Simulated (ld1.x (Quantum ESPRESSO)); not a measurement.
**What one change does to a pseudopotential (Am (Z = 95), TM)**

Am (Z = 95), norm-conserving Troullier–Martins (Kleinman–Bylander form), made with ld1.x (Quantum ESPRESSO) 7.5 (LDA (PZ), scalar-relativistic). Core [Rn], reference 5f6 6d0 7s0 7p0 (charge +3). Waves: 7s (bound, empty): rc 2.70 bohr; 7p (bound, empty): rc 3.40 bohr; 6d (bound, empty): rc 2.90 bohr; 5f (bound): rc 1.65 bohr. Local part: all-electron potential smoothed inside 1.35 bohr (lloc = -2). Core correction: none.

Change: core correction a·sin(br)/r model core inside 1.64 bohr.

Cutoffs: the cutoffs (Ry, on a coarse ladder) from which the occupation-weighted sum of valence levels, in a spherical-Bessel basis at the reference potential, stays within 10 and 1 mRy of its value at 400 Ry; they do not see the model core or the augmentation charge, which bear on the density cutoff. Errors are all-electron minus pseudo energies relative to the spin-unpolarised reference configuration.

Predict the effect on cutoff, ghosts and configuration errors.

The potential gets neither clearly harder nor softer (110 Ry and 120 Ry → 110 Ry and 120 Ry); both files keep a bound ghost (p, s); of the 9 tests that both files solve, the error grows in 4 and shrinks in 4 by more than 15 % and 0.3 meV (median size 586.3 → 624.1 meV). A model core, the more so a compact one, raises the density cutoff, which this test does not measure.

| quantity | base | changed |
| --- | --- | --- |
| cutoff, loose | 110 Ry | 110 Ry |
| cutoff, tight | 120 Ry | 120 Ry |
| bound ghosts | s, p | s, p |
| error for 5f7 6d0 7s2 7p0, meV [ΔE -41.72 eV] | +674 | -499 |
| error for 5f7 6d0 7s1 7p0, meV [ΔE -35.07 eV] | +107 | -596 |
| error for 5f7 6d0 7s0 7p0, meV [ΔE -22.93 eV] | -454 | -664 |
| error for 5f6 6d1 7s1 7p0, meV [ΔE -31.84 eV] | +839 | -93 |
| error for 5f5 6d0 7s0 7p0, meV [ΔE 37.28 eV] | -586 | -818 |
| error for 5f7 6d0.5 7s1.5 7p0, meV [ΔE -40.35 eV] | +551 | -624 |
| error for 5f7 6d0 7s0 7p2, meV [ΔE -35.04 eV] | +201 | -413 |
| error for 5f6 6d0 7s0 7p0 (spin-polarised), meV [ΔE -4.67 eV] | +10547 | +3094 |
| error for 5f7 6d0 7s2 7p0 (spin-polarised), meV [ΔE -47.41 eV] | +11759 | +2654 |
| s: phases at 3.68 bohr within 0.05 rad from the reference energy up to (Ry; the scan ends near 5) | -1.4 | -1.4 |
| p: phases at 3.68 bohr within 0.05 rad from the reference energy up to (Ry; the scan ends near 5) | -0.7 | -0.7 |
| d: phases at 3.68 bohr within 0.05 rad from the reference energy up to (Ry; the scan ends near 5) | -0.3 | -0.3 |
| f: phases at 3.68 bohr within 0.05 rad from the reference energy up to (Ry; the scan ends near 5) | 2.2 | 2.2 |

Base: These tests converged, but a pseudo level misses the all-electron one widely, so the file describes the atom poorly there or has found another state: 5f5 6d0 7s0 7p0: empty 7p by 4.0 eV (a node warning on the way). A true bound ghost makes a file unfit for plane-wave use even where its test errors are small: the radial tests pick states by their node count and pass the ghost by.

The phases are scanned on a grid, which can step over a narrow ghost, so a range of agreement may be shorter than given.

Two timed runs behind this took 3.3 s of wall time each, on one thread (processor not recorded).
